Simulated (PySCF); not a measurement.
Input for PySCF:
```python
from pyscf import gto, scf, cc

mol = gto.M(
    atom='''
C    -0.987909    0.718684   -0.179883
C     0.340593    1.135880   -0.136586
C     1.219633   -0.029785    0.098999
C     0.258634   -1.150514    0.185226
C    -1.037660   -0.669217    0.015466
H    -1.840432    1.357167   -0.337740
H     0.692089    2.148207   -0.254592
H     1.826716    0.076291    1.007253
H     1.959306   -0.168751   -0.699937
H     0.537003   -2.178223    0.354359
H    -1.934426   -1.264980    0.031330
''',
    basis='sto-3g',
    charge=1,
    spin=1,
    verbose=5,
)

mf = scf.UHF(mol)
mf.kernel()

mycc = cc.CCSD(mf)
mycc.iterative_damping = 0.8
mycc.kernel()
et = mycc.ccsd_t()
print('E(CCSD(T)) = %.10f' % (mycc.e_tot + et))
mf.analyze()
```

Problem. What does this run give for the SCF-reference <S^2>, SCF-reference HOMO energy, coupled-cluster correlation energy (without the perturbative part), nuclear repulsion energy, total energy?

Solution. 
```
Item                                                                       Value
------------------------------------------------------------------  ------------
SCF-reference <S^2>                                                        0.895
SCF-reference HOMO energy                                              -15.84 eV
coupled-cluster correlation energy (without the perturbative part)    -0.3178 Eh
nuclear repulsion energy                                             157.0587 Eh
total energy                                                        -190.5799 Eh
```

These values belong to the state on which the SCF converged, which isn't shown to be the lowest.
